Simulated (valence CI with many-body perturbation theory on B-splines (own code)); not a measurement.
# Run record, Cn⁴⁷⁺

Computed by configuration interaction combined with many-body perturbation theory (CI+MBPT): five valence electrons over a frozen Dirac-Fock core [Kr] 4d10 4f14, a basis of 6 s, 6 p, 5 d, 3 f, 1 g functions for each j, with the one-electron correlation potential Σ1 (screened to all orders), the two-electron term Σ2, the three-electron term Σ3, Breit, model QED; selected single and double excitations, second order for the rest, scaled by the run's own slope (own B-spline code, finite nucleus).

Command, and the settings that its task file holds:

```sh
python run_cv.py task.json out
```

```
atom Cn  Z=112  mass_number=285  rms_radius_fm=6.0716
core [Kr] 4d10 4f14
valence 5s2 5p3
avg = 1
basis = S
breit = 1
cap = 10000
capref = 1200
cscale = 1
de = 0.0
dress = 0
eps = 2e-08
extrap = 1
h = 0.27
hh = 1
l2 = 3
lcore = 2
maxit = 60
n2 = 5
natural = 1
nlev = 21
nno = [3, 3, 3, 2, 1]
nroot = 26
nsp = [3, 3, 2, 1, 0]
pt2 = 1
qed = 1
rpa = 1
s1 = 1
s2 = 1
s3 = 1
screen = 1
tol = 2e-05
whole = 1
```

It took 23 s on 1 thread of Intel(R) Xeon(R) 6975P-C (Granite Rapids), with other jobs on the host.

Log. The first blocks belong to the next ion, which gives the ionisation energy. Fields: 2J, parity (1 odd), roots, reference size, generating configurations, candidates as configurations/state functions, variational space P, stored matrix elements, Davidson steps; e2 is the range of second-order energies in hartree. The first line gives the box (bohr), its intervals, the orbitals and the steps of their self-consistent field. Window is the range of levels sought, series limit the energy at which the first omitted orbital would enter, core excitation an estimate of the first excitation out of the core, left out the lowest levels not solved, and shifts from estimates the range by which levels moved from their first estimate, all in cm⁻¹.

```
rmax 3.1 intervals 56 orbitals 36 references ['5s2 5p3', '5s2 5p2 5d', '5s 5p4', '5s2 5p2 5f', '5s 5p3 5d'] scf 4 t 0.9
2J=0 par=0 roots 2 ref 16 generators 5 cand 2468/3820 P 721/999 nnz 0 it 0
2J=0 par=0 roots 2 ref 16 generators 8 cand 2459/4107 P 1100/1603 nnz 0 it 5
   second order: generators 12 cand 4101/7530 e2 -0.00002 -0.00001
reference levels 428, estimated 27, window 3021823 1/cm; series limit 5189622, core excitation 3777278
2J=3 par=1 roots 3 ref 46 generators 7 cand 4893/43759 P 953/3563 nnz 1.8e+06 it 4
2J=3 par=1 roots 3 ref 46 generators 15 cand 7734/76463 P 1965/9065 nnz 8.3e+06 it 5
   second order: generators 24 cand 10386/128034 e2 -0.00010 -0.00004
2J=3 par=0 roots 3 ref 61 generators 5 cand 4085/29643 P 862/3585 nnz 1.5e+06 it 4
2J=3 par=0 roots 3 ref 61 generators 14 cand 9039/91708 P 1879/9999 nnz 1e+07 it 5
   second order: generators 26 cand 10933/126820 e2 -0.00036 -0.00010
2J=5 par=0 roots 3 ref 63 generators 4 cand 3893/34176 P 804/3575 nnz 1.5e+06 it 4
2J=5 par=0 roots 3 ref 63 generators 17 cand 10816/130495 P 1767/9988 nnz 1e+07 it 5
   second order: generators 28 cand 12151/170838 e2 -0.00074 -0.00026
2J=5 par=1 roots 2 ref 44 generators 4 cand 4139/28070 P 825/3552 nnz 1.6e+06 it 4
2J=5 par=1 roots 2 ref 44 generators 14 cand 10310/128341 P 1829/9989 nnz 1e+07 it 5
   second order: generators 24 cand 13327/200997 e2 -0.00013 -0.00010
2J=1 par=1 roots 1 ref 29 generators 2 cand 1804/7101 P 884/3049 nnz 1.6e+06 it 4
2J=1 par=1 roots 1 ref 29 generators 8 cand 5635/29512 P 1352/4688 nnz 2.5e+06 it 5
   second order: generators 14 cand 9279/62333 e2 -0.00007 -0.00007
2J=1 par=0 roots 2 ref 40 generators 5 cand 4153/19259 P 1057/3556 nnz 1.4e+06 it 4
2J=1 par=0 roots 2 ref 40 generators 11 cand 7647/44691 P 2560/9996 nnz 8.4e+06 it 5
   second order: generators 17 cand 8572/54714 e2 -0.00007 -0.00005
left out: unestimated 4372352, estimated 3513456, shifts from estimates -165 to 51
operators 4.1
```

The Davidson iterations converged. The settings are bad on purpose, so the numbers may not be properties of the ion.

No measured spectrum was set against this ion. As an estimate, large intervals hold to a few tenths of a per cent, small ones and those within an open d or f shell to about a per cent. The list stops below the first excitations out of the core. The start configuration was taken from a lighter ion of the sequence.

```yaml
Valence_energy: -430.4413 hartree
Ionisation_energy: 1979.8 eV
Reference_configurations_for_the_orbitals: 5s2 5p3, 5s2 5p2 5d, 5s 5p4, 5s2 5p2 5f, 5s 5p3 5d
Radial_orbitals: 36
Box_radius: 3.111 bohr
Largest_variational_space: 9999
Lowest_levels: (5s^2 5p1/2^2 5p3/2) J=3/2 0.00, (5s^2 5p1/2^2 5d3/2) J=3/2 169.77, (5s^2 5p1/2^2 5d5/2) J=5/2 221.23, (5s^2 5p1/2 5p3/2^2) J=3/2 261.81, (5s^2 5p1/2 5p3/2^2) J=5/2 266.24, (5s^2 5p1/2 5p3/2^2) J=1/2 272.57 eV
```

Levels are named by their leading jj configuration (3d3/2^4 stands for four electrons in 3d with j = 3/2), which in mixed levels can hold well under half, so a name can repeat and another be missing.
